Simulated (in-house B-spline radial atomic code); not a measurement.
Ionisation energies along the 15-electron series, configuration 1s2 2s2 2p6 3s2 3p1/2(2) 3p3/2(1), as differences of self-consistent energies. Dirac energy differences include first-order Breit, QED and recoil terms. NIST's values go from ground level to ground level; the uncertainty of those that are theory runs from under 0.1 % in few-electron ions to several per cent in heavy many-electron ones. Computed with a B-spline radial code for spherical atoms: Dirac-Hartree-Fock, jj configuration that fills j = l - 1/2 first, finite nuclei.

A number in brackets counts the electrons of a j subshell.

```
  ion  configuration after  ionisation energy (eV)  IE/(q+1)² (eV)  -ε less Coulomb ΔSCF (eV)  Breit and QED recoil part (eV)  tabulated value (eV)  computed minus tabulated (eV)
Ta58+    [Ne] 3s2 3p1/2(2)                  5906.1          1.6967                    0.62684                         -5.8362                  5907                             -1
 W59+    [Ne] 3s2 3p1/2(2)                  6101.7          1.6949                     0.6278                          -6.125                  6093                              9
Re60+    [Ne] 3s2 3p1/2(2)                  6300.6          1.6933                    0.62876                         -6.4234                  6300                              1
Os61+    [Ne] 3s2 3p1/2(2)                  6502.9          1.6917                    0.62972                         -6.7314                  6503                              0
Ir62+    [Ne] 3s2 3p1/2(2)                       ?               ?                          ?                               ?                     ?                              ?
Pt63+    [Ne] 3s2 3p1/2(2)                  6917.6          1.6889                    0.63162                         -7.3775                  6918                              0
Au64+    [Ne] 3s2 3p1/2(2)                  7130.0          1.6876                    0.63257                         -7.7158                  7130                              0
Hg65+    [Ne] 3s2 3p1/2(2)                  7345.7          1.6863                    0.63352                         -8.0643                  7350                             -4
Tl66+    [Ne] 3s2 3p1/2(2)                  7564.9          1.6852                    0.63447                         -8.4235                  7570                             -5
Pb67+    [Ne] 3s2 3p1/2(2)                  7787.5          1.6842                    0.63541                         -8.7935                  7790                             -2
Bi68+    [Ne] 3s2 3p1/2(2)                       ?               ?                          ?                               ?                     ?                              ?
Po69+    [Ne] 3s2 3p1/2(2)                       ?               ?                          ?                               ?                     ?                              ?
At70+    [Ne] 3s2 3p1/2(2)                  8475.9          1.6814                    0.63822                         -9.9699                  8480                             -4
Rn71+    [Ne] 3s2 3p1/2(2)                  8712.3          1.6806                    0.63915                         -10.384                  8710                              2
Fr72+    [Ne] 3s2 3p1/2(2)                  8952.2          1.6799                    0.64007                         -10.811                  8950                              2
Ra73+    [Ne] 3s2 3p1/2(2)                  9195.5          1.6792                    0.64099                         -11.249                  9200                             -5
Ac74+    [Ne] 3s2 3p1/2(2)                  9442.3          1.6786                     0.6419                         -11.699                  9440                              2
Th75+    [Ne] 3s2 3p1/2(2)                  9692.7          1.6781                     0.6428                         -12.162                  9690                              3
Pa76+    [Ne] 3s2 3p1/2(2)                  9946.6          1.6776                    0.64369                         -12.637                  9950                             -3
 U77+    [Ne] 3s2 3p1/2(2)                 10204.0          1.6772                    0.64459                         -13.124                 10200                              4
Np78+    [Ne] 3s2 3p1/2(2)                 10465.0          1.6768                    0.64546                         -13.624                 10470                             -5
Pu79+    [Ne] 3s2 3p1/2(2)                 10729.5          1.6765                    0.64633                         -14.138                 10730                              0
```

Task: Fill in the row of Ir62+.

Result: ionisation energy (eV): 6708.6; IE/(q+1)² (eV): 1.6902; -ε less Coulomb ΔSCF (eV): 0.63067; Breit and QED recoil part (eV): -7.0494; tabulated value (eV): 6708; computed minus tabulated (eV): 1.

Task: Fill in the row of Bi68+.

Result: ionisation energy (eV): 8013.5; IE/(q+1)² (eV): 1.6832; -ε less Coulomb ΔSCF (eV): 0.63635; Breit and QED recoil part (eV): -9.1744; tabulated value (eV): 8010; computed minus tabulated (eV): 4.

Task: Fill in the row of Po69+.

Result: ionisation energy (eV): 8243.0; IE/(q+1)² (eV): 1.6822; -ε less Coulomb ΔSCF (eV): 0.63729; Breit and QED recoil part (eV): -9.5666; tabulated value (eV): 8240; computed minus tabulated (eV): 3.

Time and hardware: 44 timed runs behind this took 0.13 to 0.61 s of wall time each (median 0.2 s), on one thread (processor not recorded).
